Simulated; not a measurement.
The nobelium ion No10+, configuration [Hg] 5f(5/2: 6, 7/2: 3) 6p(1/2: 2, 3/2: 1) (not the ground configuration).

Calculated with a radial shooting solver on a logarithmic mesh with Libxc functionals: Dirac Kohn-Sham, relativistic LDA (MacDonald-Vosko exchange, VWN5 correlation), spin-unpolarised, spherical densities, finite nucleus; Fermi nuclear charge, rms radius 5.9 fm (estimated from 0.836 A^(1/3) + 0.57 fm).

Energy parts (eV):
total: -996316.80
kinetic: 1294189.78
electron-nucleus: -2628849.04
Hartree: 350775.60
exchange-correlation: -12433.14

Orbitals (lengths in bohr, moments of r in powers of bohr; r(max) is where P^2 peaks; r(90%) holds 90 % of the orbital's charge):
| orbital | occ. | eigenvalue (eV) | r(90%) | r(max) |
|---|---|---|---|---|
| 1s1/2 | 2 | -148381.5 | 0.0219 | 0.006685 |
| 2s1/2 | 2 | -29023.32 | 0.0768 | 0.04138 |
| 2p1/2 | 2 | -28143.77 | 0.0658 | 0.02851 |
| 2p3/2 | 4 | -21772.91 | 0.0812 | 0.03879 |
| 3s1/2 | 2 | -7690.417 | 0.187 | 0.1175 |
| 3p1/2 | 2 | -7277.611 | 0.179 | 0.1079 |
| 3p3/2 | 4 | -5768.157 | 0.207 | 0.1280 |
| 3d3/2 | 4 | -5121.971 | 0.184 | 0.09748 |
| 3d5/2 | 6 | -4834.432 | 0.192 | 0.1027 |
| 4s1/2 | 2 | -2193.952 | 0.388 | 0.2601 |
| 4p1/2 | 2 | -1999.673 | 0.388 | 0.2549 |
| 4p3/2 | 4 | -1585.336 | 0.442 | 0.2928 |
| 4d3/2 | 4 | -1279.426 | 0.443 | 0.2789 |
| 4d5/2 | 6 | -1206.222 | 0.458 | 0.2892 |
| 4f5/2 | 6 | -801.0498 | 0.448 | 0.2398 |
| 4f7/2 | 8 | -780.3542 | 0.455 | 0.2442 |
| 5s1/2 | 2 | -637.2329 | 0.769 | 0.5257 |
| 5p1/2 | 2 | -555.2498 | 0.795 | 0.5347 |
| 5p3/2 | 4 | -444.1037 | 0.907 | 0.6088 |
| 5d3/2 | 4 | -323.3776 | 0.996 | 0.6392 |
| 5d5/2 | 6 | -306.5459 | 1.03 | 0.6617 |
| 5f5/2 | 6 | -168.1165 | 1.31 | 0.7482 |
| 5f7/2 | 3 | -164.9951 | 1.34 | 0.7614 |
| 6s1/2 | 2 | -215.7759 | 1.56 | 1.059 |
| 6p1/2 | 2 | -187.2444 | 1.66 | 1.120 |
| 6p3/2 | 1 | -162.0800 | 1.88 | 1.275 |

The highest occupied level is 6p3/2 at -162.08 eV. The density falls to 0.001 e/bohr^3 at r = 2.51 bohr. Summed over all electrons, <r^2> = 28.30 bohr^2, which gives a Langevin (diamagnetic) susceptibility term of -22.4 x 10^-6 cm^3/mol.

Time and hardware: the calculation behind this needed 0.14 s of wall time on one thread (processor not recorded).
